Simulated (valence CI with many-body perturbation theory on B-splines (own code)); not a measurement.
Values are calculated unless marked as measured or tabulated.
# Sensitivity of CI+MBPT for Ra47+

Level of theory: relativistic CI+MBPT: five valence electrons over a frozen Dirac-Fock core [Kr], radial functions for each j: 6 s, 6 p, 5 d, 5 f, 1 g, with the one-electron correlation potential Σ1 (screened to all orders), the two-electron term Σ2, the three-electron term Σ3, Breit, model QED; selected single and double excitations, second order for the rest, scaled by the run's own slope (own B-spline code, finite nucleus).

The last digits are not significant, and no measured levels were compared; by estimate large intervals hold to a few tenths of a per cent, small ones and those within an open d or f shell to about a per cent. Only levels of the ground parity were solved; by the run's estimate the other parity begins above the list, which can be wrong where configurations are misplaced.

The reference run has the lowest level (4d3/2^4 4d5/2) J=5/2 and an ionisation energy of 2545.37 eV. Its largest variational space holds 9999 state functions.

Levels are named by their leading jj configuration (3d3/2^4 stands for four electrons in 3d with j = 3/2), which in mixed levels can hold well under half, so a name can repeat and another be missing. Letters in brackets count levels of one name in rising energy.

Changed runs:
A. hole-hole ladder in Σ2 on → off; Breit term on → off; QED terms on → off
B. cutoff of virtual states (hartree) 15488 → 9000
C. QED terms on → off; highest l with Σ1, explicit Σ2 and valence Breit (higher l get mean screening factors) 3 → 0
D. box radius (bohr) 3.111 → 0.68 (bad on purpose)

Excitation energies of the reference run in cm⁻¹, and shifts in cm⁻¹:

```csv
Level,Reference,A,B,C
(4d3/2^3 4d5/2^2) J=5/2 [a],310784,+2527,-3.1,-3673
(4d3/2^3 4d5/2^2) J=7/2 [a],357361,+3612,-3.1,-326
(4d3/2^3 4d5/2^2) J=3/2 [a],363869,+4759,-3.1,-3031
(4d3/2^3 4d5/2^2) J=11/2,367287,+3122,-3.1,+3606
(4d3/2^3 4d5/2^2) J=9/2,386187,+3815,-3.1,+2276
(4d3/2^3 4d5/2^2) J=5/2 [b],400513,+5531,-3.1,+288
(4d3/2^3 4d5/2^2) J=1/2,415624,+6210,-3.2,-1375
(4d3/2^3 4d5/2^2) J=7/2 [b],416995,+4990,-3.1,+1863
(4d3/2^3 4d5/2^2) J=3/2 [b],487685,+10096,-3.2,-2889
(4d3/2^2 4d5/2^3) J=5/2 [a],663365,+7219,-6.1,-6781
(4d3/2^2 4d5/2^3) J=7/2 [a],699539,+7508,-6.2,-3185
(4d3/2^2 4d5/2^3) J=11/2,705582,+6550,-6.1,+617
Ionisation energy (eV),2545.37,+0.77,-0.00067,+3.70
```

Run D: It gave no result. The program said: "need at least one array to concatenate".

Timing: 5 timed runs behind this (1 unconverged or failed) lasted 32 to 96 s of wall time each (median 94 s), on one thread of Arm Neoverse N1. The hosts were shared with other jobs.
